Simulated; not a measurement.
Values are calculated unless marked as measured or tabulated.
All-electron atom: Pu I in [Rn] 5f6 6d2 (not the ground configuration). Level of theory: non-relativistic Kohn-Sham, BLYP, spin-polarised, spherical densities, point nucleus; open shells are filled with parallel spins first (spin-orbit coupling, left out, can overturn this in heavy ions); relativity is left out, which matters for an element this heavy (a radial shooting solver on a logarithmic mesh with Libxc functionals).

Unscreened Slater integrals over Kohn-Sham orbitals (hartree). They are taken over the spin-up orbitals.

| integral | value |
|---|---|
| F0(6d,6d) | 0.24212 |
| F2(6d,6d) | 0.11556 |
| F4(6d,6d) | 0.073224 |
| F0(6d,5f) | 0.32627 |
| F2(6d,5f) | 0.084827 |
| F4(6d,5f) | 0.041805 |
| G1(6d,5f) | 0.045419 |
| G3(6d,5f) | 0.033007 |
| G5(6d,5f) | 0.024555 |
| F0(6d,6p) | 0.30995 |
| F2(6d,6p) | 0.12866 |
| G1(6d,6p) | 0.13714 |
| G3(6d,6p) | 0.083816 |
| F0(6d,6s) | 0.31756 |
| G2(6d,6s) | 0.083539 |
| F0(5f,5f) | 0.72950 |
| F2(5f,5f) | 0.35928 |
| F4(5f,5f) | 0.23342 |
| F6(5f,5f) | 0.17094 |
| F0(5f,6p) | 0.54789 |
| F2(5f,6p) | 0.22947 |
| G2(5f,6p) | 0.14110 |
| G4(5f,6p) | 0.10487 |
| F0(5f,6s) | 0.60133 |
| G3(5f,6s) | 0.15281 |
| F0(6p,6p) | 0.47578 |
| F2(6p,6p) | 0.25861 |
| F0(6p,6s) | 0.50527 |
| G1(6p,6s) | 0.34442 |
| F0(6s,6s) | 0.54236 |

Derived for the open shells (J is the average intra-shell exchange parameter used in DFT+U). 5f: F4/F2 = 0.650, F6/F2 = 0.476, J = (286 F2 + 195 F4 + 250 F6)/6435 = 0.02968 hartree. 6d: Racah B = F2/49 - 5 F4/441 = 0.001528 hartree, C = 35 F4/441 = 0.005811 hartree, C/B = 3.80, F4/F2 = 0.634, J = (F2 + F4)/14 = 0.01348 hartree.

Run time: the calculation behind this took 0.38 s on one thread (processor not recorded).
